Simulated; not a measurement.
Caution: the restricted solution is unstable towards spin-unrestricted or complex orbitals, so a lower solution exists and this singlet may not be the ground state.  By single points with PBE-D3(BJ)/def2-SVP this is an excited spin state. Its broken-symmetry solution at this geometry lies 0.54 eV above the relaxed state of multiplicity 3.

Species: Fe phthalocyanine, multiplicity 1 (charge 0, multiplicity 1).

Calculation: PBE-D3(BJ)/def2-SVP. No frequencies were computed at this level.

Input:
```yaml
crystal:
  periodic: [false, false, false]
  atoms:
    - { symbol: Fe, position_ang: [-0.000003, 0.000065, 0.000718] }
    - { symbol: N, position_ang: [1.919952, -0.101259, 0.00137] }
    - { symbol: N, position_ang: [2.284706, 2.283776, 0.001301] }
    - { symbol: C, position_ang: [2.682691, 1.038648, 0.001466] }
    - { symbol: C, position_ang: [2.775347, -1.166091, 0.001627] }
    - { symbol: C, position_ang: [4.088854, 0.689349, 0.001659] }
    - { symbol: C, position_ang: [4.147891, -0.713602, 0.001929] }
    - { symbol: C, position_ang: [5.245004, 1.452796, 0.001525] }
    - { symbol: C, position_ang: [5.362603, -1.379792, 0.002163] }
    - { symbol: C, position_ang: [6.455397, 0.781595, 0.00173] }
    - { symbol: C, position_ang: [6.513457, -0.611137, 0.002095] }
    - { symbol: H, position_ang: [5.190941, 2.529642, 0.001453] }
    - { symbol: H, position_ang: [5.397021, -2.457518, 0.00222] }
    - { symbol: H, position_ang: [7.376945, 1.345188, 0.001684] }
    - { symbol: H, position_ang: [7.478481, -1.096468, 0.002091] }
    - { symbol: N, position_ang: [-0.100528, 1.919956, 0.000246] }
    - { symbol: N, position_ang: [-2.430184, 2.431222, -0.001237] }
    - { symbol: C, position_ang: [-1.164995, 2.775838, -0.000544] }
    - { symbol: C, position_ang: [1.039713, 2.682169, 0.000787] }
    - { symbol: C, position_ang: [-0.711876, 4.148185, -0.000473] }
    - { symbol: C, position_ang: [0.691039, 4.088502, 0.000407] }
    - { symbol: C, position_ang: [-1.377465, 5.363224, -0.001082] }
    - { symbol: C, position_ang: [1.455072, 5.244255, 0.000769] }
    - { symbol: C, position_ang: [-0.608234, 6.5137, -0.000711] }
    - { symbol: C, position_ang: [0.784468, 6.454978, 0.000217] }
    - { symbol: H, position_ang: [-2.455171, 5.398218, -0.00188] }
    - { symbol: H, position_ang: [2.531887, 5.189617, 0.001611] }
    - { symbol: H, position_ang: [-1.09309, 7.478962, -0.001256] }
    - { symbol: H, position_ang: [1.348499, 7.376257, 0.000527] }
    - { symbol: N, position_ang: [-1.919961, 0.101378, -0.000136] }
    - { symbol: N, position_ang: [-2.284707, -2.283695, 0.000284] }
    - { symbol: C, position_ang: [-2.682627, -1.038549, -0.00001] }
    - { symbol: C, position_ang: [-2.775404, 1.166181, -0.000997] }
    - { symbol: C, position_ang: [-4.088813, -0.689312, -0.000706] }
    - { symbol: C, position_ang: [-4.14793, 0.713631, -0.001522] }
    - { symbol: C, position_ang: [-5.24487, -1.452887, -0.000803] }
    - { symbol: C, position_ang: [-5.362717, 1.379696, -0.002619] }
    - { symbol: C, position_ang: [-6.455324, -0.781808, -0.001822] }
    - { symbol: C, position_ang: [-6.513492, 0.610922, -0.002777] }
    - { symbol: H, position_ang: [-5.190662, -2.529724, -0.000109] }
    - { symbol: H, position_ang: [-5.397275, 2.457415, -0.003296] }
    - { symbol: H, position_ang: [-7.376832, -1.345466, -0.001942] }
    - { symbol: H, position_ang: [-7.478564, 1.096153, -0.003624] }
    - { symbol: N, position_ang: [0.100509, -1.919888, 0.000892] }
    - { symbol: N, position_ang: [2.430159, -2.431134, 0.001422] }
    - { symbol: C, position_ang: [1.164967, -2.775763, 0.000951] }
    - { symbol: C, position_ang: [-1.039727, -2.682132, 0.000492] }
    - { symbol: C, position_ang: [0.711881, -4.148109, 0.000369] }
    - { symbol: C, position_ang: [-0.691042, -4.08845, 0.000114] }
    - { symbol: C, position_ang: [1.377491, -5.363137, -0.000162] }
    - { symbol: C, position_ang: [-1.455043, -5.244221, -0.000621] }
    - { symbol: C, position_ang: [0.608288, -6.51363, -0.000913] }
    - { symbol: C, position_ang: [-0.784414, -6.454933, -0.001129] }
    - { symbol: H, position_ang: [2.455199, -5.398093, -0.000039] }
    - { symbol: H, position_ang: [-2.531862, -5.18963, -0.000771] }
    - { symbol: H, position_ang: [1.093185, -7.478872, -0.001468] }
    - { symbol: H, position_ang: [-1.348436, -7.376217, -0.001768] }
basis:
  gaussian: { orbitals: def2-svp }
hamiltonian:
  xc: pbe
  dispersion: d3bj
relax:
  max_steps: 150
  f_tol: 0.02
scf:
  lower_state_search: light
```

Output:

```
Functional definition: PBE
7740 factors; their error is unknown
mean field evaluation 1: about -79607.8535 eV, gradient 1.4e2 eV
mean field evaluation 2: about -79269.5575 eV, gradient 3.9e2 eV
mean field evaluation 4: about -79558.3378 eV, gradient 2.3e2 eV
mean field evaluation 8: about -79657.8296 eV, gradient 1.7e1 eV
mean field evaluation 16: about -79657.8595 eV, gradient 2.9e-4 eV
mean field evaluation 32: about -79633.0144 eV, gradient 9.7e1 eV
mean field evaluation 64: about -79657.8371 eV, gradient 2.3e0 eV
mean field evaluation 96: about -79654.1180 eV, gradient 1.3e1 eV
mean field evaluation 128: about -79655.9200 eV, gradient 1.2e1 eV
mean field evaluation 160: about -79654.8153 eV, gradient 3.9e1 eV
mean field evaluation 192: about -79636.8449 eV, gradient 9.1e1 eV
mean field evaluation 224: about -79657.8588 eV, gradient 5.1e-1 eV
mean field evaluation 256: about -79657.8615 eV, gradient 3.0e-8 eV
mean field evaluation 288: about -79652.8822 eV, gradient 1.5e1 eV
mean field evaluation 320: about -79652.0290 eV, gradient 3.1e1 eV
mean field evaluation 352: about -79657.8602 eV, gradient 7.0e-2 eV
mean field evaluation 384: about -79652.9987 eV, gradient 2.4e1 eV
mean field evaluation 416: about -79657.3099 eV, gradient 9.0e0 eV
mean field -79657.86146516 eV, -2927.3724148067 hartree, gradient 6.3e-8 eV, S^2 0.000000; 30 other end points of the search recorded, 0 dependent functions left out
reference -79657.86155814 eV, -2927.3724182237 hartree; 145, 145 occupied and 526, 526 virtual orbitals, 7740 factors
relax step   1: F+E_penalty+E_count = -79660.51297784 eV  Δ(F+E_penalty+E_count) = +0.000e0 eV  max|allowed force component| = 1.259e0 eV/Å  Δτ_max = 0.0000 Å  (2028 SCF iters, accepted)
these checks for a lower state are left out or cut short: starts, cluster_reference, orbital_swaps, neighbouring_geometries, increment
7740 factors; their error is unknown
mean field evaluation 448: about -79658.4529 eV, gradient 2.2e-2 eV
mean field -79658.51242149 eV, -2927.3963370107 hartree, gradient 1.7e-6 eV, S^2 0.000000; 1 other end points of the search recorded, 0 dependent functions left out
reference -79658.51251598 eV, -2927.3963404834 hartree; 145, 145 occupied and 526, 526 virtual orbitals, 7740 factors
relax step   2: F+E_penalty+E_count = -79661.16132613 eV  Δ(F+E_penalty+E_count) = -6.483e-1 eV  max|allowed force component| = 7.242e-1 eV/Å  Δτ_max = 0.0988 Å  (224 SCF iters, accepted)
these checks for a lower state are left out or cut short: starts, cluster_reference, orbital_swaps, neighbouring_geometries, increment
7740 factors; their error is unknown
mean field evaluation 480: about -79658.5139 eV, gradient 2.1e-3 eV
mean field -79658.61936186 eV, -2927.4002669969 hartree, gradient 2.7e-6 eV, S^2 0.000000; 1 other end points of the search recorded, 0 dependent functions left out
reference -79658.61945695 eV, -2927.4002704912 hartree; 145, 145 occupied and 526, 526 virtual orbitals, 7740 factors
relax step   3: F+E_penalty+E_count = -79661.26733714 eV  Δ(F+E_penalty+E_count) = -1.060e-1 eV  max|allowed force component| = 2.254e-1 eV/Å  Δτ_max = 0.0792 Å  (316 SCF iters, accepted)
these checks for a lower state are left out or cut short: starts, cluster_reference, orbital_swaps, neighbouring_geometries, increment
7740 factors; their error is unknown
mean field evaluation 512: about -79658.5081 eV, gradient 6.0e-3 eV
mean field -79658.62311048 eV, -2927.4004047562 hartree, gradient 2.8e-6 eV, S^2 0.000000; 1 other end points of the search recorded, 0 dependent functions left out
reference -79658.62320549 eV, -2927.4004082476 hartree; 145, 145 occupied and 526, 526 virtual orbitals, 7740 factors
relax step   4: F+E_penalty+E_count = -79661.27197789 eV  Δ(F+E_penalty+E_count) = -4.641e-3 eV  max|allowed force component| = 7.956e-2 eV/Å  Δτ_max = 0.0144 Å  (215 SCF iters, accepted)
these checks for a lower state are left out or cut short: starts, cluster_reference, orbital_swaps, neighbouring_geometries, increment
7740 factors; their error is unknown
mean field -79658.62345678 eV, -2927.4004174825 hartree, gradient 2.7e-6 eV, S^2 0.000000; 1 other end points of the search recorded, 0 dependent functions left out
reference -79658.62355173 eV, -2927.4004209717 hartree; 145, 145 occupied and 526, 526 virtual orbitals, 7740 factors
relax step   5: F+E_penalty+E_count = -79661.27286203 eV  Δ(F+E_penalty+E_count) = -8.841e-4 eV  max|allowed force component| = 7.436e-3 eV/Å  Δτ_max = 0.0100 Å  (173 SCF iters, accepted)
7740 factors; their error is unknown
mean field evaluation 544: about -79658.6235 eV, gradient 1.6e-3 eV
mean field evaluation 576: about -79658.3038 eV, gradient 1.1e0 eV
mean field evaluation 608: about -79654.4727 eV, gradient 1.6e1 eV
mean field evaluation 640: about -79658.4817 eV, gradient 4.4e-1 eV
mean field evaluation 672: about -79654.6030 eV, gradient 1.8e1 eV
mean field evaluation 704: about -79658.2337 eV, gradient 1.1e1 eV
mean field -79658.62345678 eV, -2927.4004174825 hartree, gradient 2.2e-6 eV, S^2 0.000000; 11 other end points of the search recorded, 0 dependent functions left out
reference -79658.62355173 eV, -2927.4004209717 hartree; 145, 145 occupied and 526, 526 virtual orbitals, 7740 factors
Total energy: -79661.27295698 eV, -2927.4977848188 hartree
Atom 0 at     0.000007     0.000002     0.000195 Å, force     0.000001    -0.000013    -0.000027 eV/Å
Atom 1 at     1.927026    -0.000356     0.000860 Å, force     0.004502     0.002133     0.000201 eV/Å
Atom 2 at     2.400964     2.383008     0.000993 Å, force     0.002405     0.000170     0.000417 eV/Å
Atom 3 at     2.763271     1.114749     0.001185 Å, force    -0.007436    -0.000125    -0.001685 eV/Å
Atom 4 at     2.762565    -1.115791     0.001084 Å, force     0.007197     0.006072     0.001085 eV/Å
Atom 5 at     4.166964     0.703762     0.001421 Å, force     0.000070     0.005654     0.001368 eV/Å
Atom 6 at     4.166633    -0.705765     0.001693 Å, force    -0.000585     0.001869    -0.001943 eV/Å
Atom 7 at     5.362716     1.432565     0.001528 Å, force    -0.000975    -0.002229     0.003213 eV/Å
Atom 8 at     5.362417    -1.434470     0.002128 Å, force     0.002366     0.000289     0.000183 eV/Å
Atom 9 at     6.566102     0.705281     0.002049 Å, force    -0.001829    -0.000263     0.003575 eV/Å
Atom 10 at     6.565858    -0.707208     0.002707 Å, force    -0.001226    -0.000219    -0.006288 eV/Å
Atom 11 at     5.346243     2.532104     0.002097 Å, force     0.001817     0.000189    -0.002005 eV/Å
Atom 12 at     5.346838    -2.534016     0.001745 Å, force    -0.001714    -0.000301     0.001065 eV/Å
Atom 13 at     7.526265     1.243183     0.002643 Å, force     0.000301     0.000223    -0.001001 eV/Å
Atom 14 at     7.525837    -1.245446     0.002339 Å, force     0.000556     0.000274     0.002081 eV/Å
Atom 15 at     0.000310     1.908318    -0.000002 Å, force     0.000178     0.003878     0.000462 eV/Å
Atom 16 at    -2.400095     2.383777    -0.001047 Å, force    -0.003543     0.006413     0.000100 eV/Å
Atom 17 at    -1.125518     2.744986    -0.000550 Å, force     0.004838     0.000997     0.000298 eV/Å
Atom 18 at     1.126344     2.744744     0.000498 Å, force     0.001356    -0.007264    -0.000926 eV/Å
Atom 19 at    -0.710305     4.127319    -0.000392 Å, force     0.004849     0.003361    -0.001276 eV/Å
Atom 20 at     0.711302     4.127121     0.000149 Å, force     0.002725     0.000872     0.000555 eV/Å
Atom 21 at    -1.438472     5.333441    -0.000789 Å, force    -0.001166     0.004675     0.001349 eV/Å
Atom 22 at     1.440657     5.332556     0.000313 Å, force    -0.000959     0.000036     0.002327 eV/Å
Atom 23 at    -0.710967     6.524725    -0.000229 Å, force    -0.000622    -0.002035    -0.004209 eV/Å
Atom 24 at     0.714184     6.524409     0.000072 Å, force    -0.000356    -0.002524     0.001591 eV/Å
Atom 25 at    -2.537741     5.317974    -0.001424 Å, force    -0.000115    -0.003186     0.000297 eV/Å
Atom 26 at     2.539902     5.315096     0.001267 Å, force    -0.000010     0.000653    -0.001464 eV/Å
Atom 27 at    -1.243154     7.488112    -0.000845 Å, force     0.000726     0.000957     0.001150 eV/Å
Atom 28 at     1.246834     7.487541     0.000382 Å, force    -0.000390     0.000534    -0.000179 eV/Å
Atom 29 at    -1.927012     0.000358    -0.000474 Å, force    -0.004508    -0.002119     0.000207 eV/Å
Atom 30 at    -2.400950    -2.383006    -0.000356 Å, force    -0.002395    -0.000169     0.000055 eV/Å
Atom 31 at    -2.763256    -1.114746    -0.000545 Å, force     0.007420     0.000116    -0.000039 eV/Å
Atom 32 at    -2.762553     1.115794    -0.000968 Å, force    -0.007169    -0.006087    -0.000475 eV/Å
Atom 33 at    -4.166950    -0.703760    -0.001061 Å, force    -0.000071    -0.005657    -0.000437 eV/Å
Atom 34 at    -4.166620     0.705766    -0.001448 Å, force     0.000574    -0.001873     0.000176 eV/Å
Atom 35 at    -5.362699    -1.432567    -0.001317 Å, force     0.000979     0.002247     0.000450 eV/Å
Atom 36 at    -5.362407     1.434467    -0.002137 Å, force    -0.002372    -0.000293     0.000842 eV/Å
Atom 37 at    -6.566087    -0.705287    -0.001846 Å, force     0.001838     0.000257    -0.001522 eV/Å
Atom 38 at    -6.565846     0.707202    -0.002348 Å, force     0.001239     0.000223     0.000903 eV/Å
Atom 39 at    -5.346221    -2.532106    -0.001058 Å, force    -0.001825    -0.000198     0.000034 eV/Å
Atom 40 at    -5.346833     2.534014    -0.002276 Å, force     0.001722     0.000303    -0.000426 eV/Å
Atom 41 at    -7.526249    -1.243191    -0.002179 Å, force    -0.000304    -0.000224     0.000468 eV/Å
Atom 42 at    -7.525826     1.245438    -0.002711 Å, force    -0.000564    -0.000271    -0.000324 eV/Å
Atom 43 at    -0.000296    -1.908316     0.000274 Å, force    -0.000193    -0.003837     0.000087 eV/Å
Atom 44 at     2.400108    -2.383775     0.000910 Å, force     0.003520    -0.006401    -0.000157 eV/Å
Atom 45 at     1.125531    -2.744984     0.000481 Å, force    -0.004808    -0.001041     0.000144 eV/Å
Atom 46 at    -1.126330    -2.744743    -0.000057 Å, force    -0.001364     0.007241    -0.000534 eV/Å
Atom 47 at     0.710319    -4.127317     0.000203 Å, force    -0.004839    -0.003329    -0.000650 eV/Å
Atom 48 at    -0.711288    -4.127120    -0.000195 Å, force    -0.002732    -0.000853     0.000360 eV/Å
Atom 49 at     1.438487    -5.333438     0.000120 Å, force     0.001165    -0.004690     0.001314 eV/Å
Atom 50 at    -1.440642    -5.332555    -0.000676 Å, force     0.000958    -0.000048     0.001455 eV/Å
Atom 51 at     0.710982    -6.524724    -0.000093 Å, force     0.000638     0.002041    -0.002902 eV/Å
Atom 52 at    -0.714168    -6.524408    -0.000618 Å, force     0.000342     0.002527     0.000147 eV/Å
Atom 53 at     2.537756    -5.317970     0.000345 Å, force     0.000115     0.003186    -0.000061 eV/Å
Atom 54 at    -2.539888    -5.315097    -0.000767 Å, force     0.000008    -0.000650    -0.000742 eV/Å
Atom 55 at     1.243169    -7.488110    -0.000513 Å, force    -0.000726    -0.000958     0.001028 eV/Å
Atom 56 at    -1.246818    -7.487540    -0.001058 Å, force     0.000390    -0.000535     0.000284 eV/Å
Dipole moment:    -0.000003     0.000002    -0.000157 e Å
```

Cost: around 2.1 core-hours (rough).
